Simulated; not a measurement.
Reactions of `B[BH][GeH3]`.

Gas-phase electronic energies from the program, PBE0-D4/def2-TZVP geometries. CCSD(T)/CBS adds triple-zeta CCSD(T) − MP2 to the extrapolated MP2 energy (def2 sets, frozen cores). This one scheme is used for every species. DFT in def2-TZVPP. For Ga, Ge, Se outer-core shells are correlated without core-valence functions, which leaves a few kJ/mol of doubt a bond. Scalar relativity is left out up to krypton. One conformer a species, not always the lowest. Close contacts that the SMILES don't draw, and that count in the energies: Ga···O 2.24 Å in `O[SiH2][CH2][GaH2]`.

```
                                                                         reaction  PBE0-D4 (kJ/mol)  ωB97X-V (kJ/mol)  CCSD/CBS(def2) (kJ/mol)  CCSD(T)/CBS(def2) (kJ/mol)
                                               `B[BH][GeH3]` + H₂O → `BBO` + GeH₄              -109              -122                     -114                        -112
         `B[BH][GeH3]` + `N=C(O)[SiH2][SiH3]` → `[SiH3][SiH2][GeH3]` + `BBC(=N)O`               -16               -15                      -14                         -12
                                `B[BH][GeH3]` + `CNCOC` → `BBCOC` + `C[NH][GeH3]`               -12               -19                      -21                         -19
                       `B[BH][GeH3]` + `CB(O)[SeH]` → `C[B]([GeH3])[SeH]` + `BBO`                 9                 7                        4                           2
                              `B[BH][GeH3]` + `CCC#CF` → `CC[BH][GeH3]` + `BC#CF`               -68               -70                      -73                         -75
                 `B[BH][GeH3]` + `CCO[SiH](C)F` → `BBO[SiH](C)F` + `C[CH2][GeH3]`              -161              -168                     -176                        -175
           `B[BH][GeH3]` + `C[NH][GeH2][Cl]` → `[BH2][GeH2][Cl]` + `CN[BH][GeH3]`              -117              -116                     -120                        -121
`B[BH][GeH3]` + `[SiH3][SiH2]N[SiH2]Cl` → `[SiH3][SiH2][BH][GeH3]` + `BN[SiH2]Cl`               -72               -67                      -70                         -72
      `B[BH][GeH3]` + `O[SiH2][CH2][GaH2]` → `O[SiH2][BH][GeH3]` + `B[CH2][GaH2]`                32                34                       30                          31
                    `B[BH][GeH3]` + `C[SiH](N)Cl` → `B[SiH](C)Cl` + `N[BH][GeH3]`               -47               -46                      -45                         -47
```

Largest T1 diagnostic: 0.015, for `BBC(=N)O`.

Wall times of runs on species here (3 to 15 atoms): PBE0-D4/def2-TZVPP single point (30 runs), 0.2 to 8 s each on 2 to 4 threads, plus one NVIDIA H100 GPU for one of the runs; wB97X-V/def2-TZVPP single point (30 runs), 0.5 to 14 s each on 2 to 4 threads, plus one NVIDIA H100 GPU for one of the runs; PBE0-D4/def2-TZVP vibrational analysis (23 runs), 0.8 s to 6.3 min each on 2 to 4 threads, plus one NVIDIA H100 GPU for 2 of the runs; CCSD(T)/def2-TZVPP single point (30 runs), 0.3 s to 18 min each on 2 to 4 threads, plus one NVIDIA H100 GPU for 3 of the runs. They ran on various AMD EPYC, Arm Neoverse and Intel Xeon processors (where recorded). Some hosts and some GPUs were shared with other jobs. The program was a development build.
